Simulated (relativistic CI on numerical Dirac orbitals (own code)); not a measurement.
**Slater and spin-orbit integrals, Db99+**

Computed by Dirac-Coulomb-Breit CI, KLI orbitals optimised for each configuration, model QED, unscaled Slater integrals (own radial code, finite nucleus).

Slater integrals F^k, G^k are unscaled and averaged over j, outside the closed core 1s2; ζ comes from projecting the Hamiltonian with its Breit term on Σ l·s of the shell.

- 2s2 2p2: F^2(2p,2p) = 2.117e+06, ζ(2p) = 4.2817e+07 cm⁻¹; <r>(2p) = 0.04241, <r^2>(2p) = 0.002251 (bohr units).
- 2s 2p3: F^2(2p,2p) = 2.1165e+06, G^1(2s,2p) = 2.4162e+06, ζ(2p) = 4.2807e+07 cm⁻¹; <r>(2s) = 0.0443, <r^2>(2s) = 0.002395, <r>(2p) = 0.04243, <r^2>(2p) = 0.002253 (bohr units).
- 2p4: F^2(2p,2p) = 2.115e+06, ζ(2p) = 4.2798e+07 cm⁻¹; <r>(2p) = 0.04246, <r^2>(2p) = 0.002256 (bohr units).

Averages of the first 10 configurations, taken without configuration mixing, which lowers the lowest level and can move excited configurations by several eV; other configurations of the list can lie among them:

```json
{"Configuration": "2s2 2p2", "Parity": "even", "States": "15", "Average energy above the lowest level (eV)": "10545.0"}
{"Configuration": "2s 2p3", "Parity": "odd", "States": "40", "Average energy above the lowest level (eV)": "16394.3"}
{"Configuration": "2p4", "Parity": "even", "States": "15", "Average energy above the lowest level (eV)": "22347.2"}
{"Configuration": "2s2 2p 3s", "Parity": "odd", "States": "12", "Average energy above the lowest level (eV)": "30594.5"}
{"Configuration": "2s2 2p 3p", "Parity": "even", "States": "36", "Average energy above the lowest level (eV)": "32329.0"}
{"Configuration": "2s2 2p 3d", "Parity": "odd", "States": "60", "Average energy above the lowest level (eV)": "33526.2"}
{"Configuration": "2p3 3s", "Parity": "odd", "States": "40", "Average energy above the lowest level (eV)": "42319.6"}
{"Configuration": "2p3 3p", "Parity": "even", "States": "120", "Average energy above the lowest level (eV)": "44028.4"}
{"Configuration": "2s 2p2 3s", "Parity": "even", "States": "60", "Average energy above the lowest level (eV)": "36405.0"}
{"Configuration": "2p3 3d", "Parity": "odd", "States": "200", "Average energy above the lowest level (eV)": "45228.6"}
```

Timing: the run behind this took 2.9 s of wall time on one thread (processor not recorded).
